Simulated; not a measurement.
Trend from Ti to Rf: ionisation energy by Delta-SCF between NIST ground configurations, and size. All-electron calculation, scalar-relativistic Kohn-Sham, PBE, spin-polarised, spherical densities, finite nucleus; open shells are filled with parallel spins first (spin-orbit coupling, left out, can overturn this in heavy ions); Fermi nuclear charge, rms radius of each element as measured or else 0.836 A^(1/3) + 0.57 fm. Program: a radial shooting solver on a logarithmic mesh with Libxc functionals.

species      configuration  configuration of the ion  IE (eV)  NIST (eV)    kind  -e(HOMO) (eV)  outermost  <r> outermost (bohr)
Ti            [Ar] 3d2 4s2              [Ar] 3d2 4s1    6.705      6.828    exp.     4.174 (4s)         4s                  3.61
Zr            [Kr] 4d2 5s2              [Kr] 4d2 5s1    6.438      6.634    exp.     4.047 (5s)         5s                  3.83
Hf       [Xe] 4f14 5d2 6s2         [Xe] 4f14 5d1 6s2    6.871      6.825    exp.     3.095 (5d)         6s                  3.53
Rf       [Rn] 5f14 6d2 7s2         [Rn] 5f14 6d1 7s2    5.936       6.02  theory     2.505 (6d)         7s                  3.33

Reference values: NIST Atomic Spectra Database (exp. = measured, semi-emp. = semi-empirical, theory = theoretical value adopted there). Open shells are spherical and high-spin; term and fine-structure splittings are not resolved. Spin-orbit splitting is averaged out at the scalar-relativistic level.

Cost: 8 timed runs behind this needed 0.15 to 0.37 s of wall time each (median 0.24 s), on one thread (processor not recorded).
